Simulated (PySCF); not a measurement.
## How a change of structure moves an absorption spectrum

Theory: TDDFT B3LYP/def2-SVPD, vertical, gas phase, core orbitals frozen in the response (PySCF 2.14.0, density-fitted response routines). Geometries: PBE0-D3(BJ)/def2-SVP; one conformer of each isolated species. Triplets are in the Tamm–Dancoff approximation. 'Strongest' means the level of largest summed f among the lowest 15 singlets; it needn't be the same kind of state in each. Relativistic effects are left out although some hold elements past zinc.

Parent: Cu(NCMe)Cl, `CC#[N]->[Cu][Cl]`, with lowest singlet excitation energy 4.22 eV, HOMO–LUMO gap 5.16 eV, HOMO energy -6.46 eV, S1–T1 gap 0.19 eV, energy of the strongest computed level 4.75 eV. Its spectrum: 4.22 eV (f 0.000); 4.26 eV (f 0.000 summed over 2 states); 4.41 eV (f 0.021 summed over 2 states); 4.75 eV (f 0.221); 4.96 eV (f 0.015 summed over 2 states).

Shifts from the parent:

| change | SMILES | Δ S1 (eV) | Δ gap (eV) | Δ HOMO (eV) | Δ S1−T1 (eV) | Δ strongest (eV) |
| --- | --- | --- | --- | --- | --- | --- |
| anion: Cl to SMe | CC#[N]->[Cu][S]C | -1.37 | -1.56 | +1.67 | -0.15 | -1.58 |
| anion: Cl to OH | CC#[N]->[Cu][OH] | -0.56 | -0.53 | +0.80 | -0.02 | +0.30 |
| anion: Cl to OMe | CC#[N]->[Cu][O]C | -0.98 | -1.07 | +1.30 | -0.06 | -0.01 |
| anion: Cl to Br | CC#[N]->[Cu][Br] | -0.18 | -0.28 | +0.27 | -0.04 | -0.27 |

Predict the same shifts for this change: anion: Cl to CF3 (`CC#[N]->[Cu][C](F)(F)F`).

Δ lowest singlet excitation energy -0.41 eV, Δ HOMO–LUMO gap -0.47 eV, Δ HOMO energy +0.31 eV, Δ S1–T1 gap +0.01 eV, Δ energy of the strongest computed level +1.18 eV. Spectrum: 3.81 eV (f 0.030 summed over 2 states); 4.67 eV (f 0.002); 4.93 eV (f 0.000 summed over 2 states); 5.00 eV (f 0.000); 5.02 eV (f 0.001 summed over 2 states). S1 falls most with anion: Cl to SMe (-1.37 eV); all changes lower it. S1 is simply the lowest singlet of each species and needn't be the same kind of state throughout. Over these 5 changes the shifts of S1 and of the HOMO–LUMO gap correlate with r = 0.99.

Lowest levels of each derivative:
- `CC#[N]->[Cu][S]C`: 2.85 eV (f 0.000); 3.17 eV (f 0.093); 3.52 eV (f 0.004)
- `CC#[N]->[Cu][OH]`: 3.66 eV (f 0.000); 3.87 eV (f 0.014); 3.90 eV (f 0.008)
- `CC#[N]->[Cu][O]C`: 3.24 eV (f 0.000); 3.42 eV (f 0.017); 3.49 eV (f 0.005)
- `CC#[N]->[Cu][Br]`: 4.04 eV (f 0.000); 4.07 eV (f 0.000 summed over 2 states); 4.43 eV (f 0.018 summed over 2 states)
- `CC#[N]->[Cu][C](F)(F)F`: 3.81 eV (f 0.030 summed over 2 states); 4.67 eV (f 0.002); 4.93 eV (f 0.000 summed over 2 states)

Cost: 6 timed runs behind this (TDDFT B3LYP/def2-SVPD; inputs of 8 to 12 atoms) took 25 s to 2.8 min of wall time each (median 54 s), on one thread of various Arm Neoverse processors. The hosts were shared, so the times are rough.
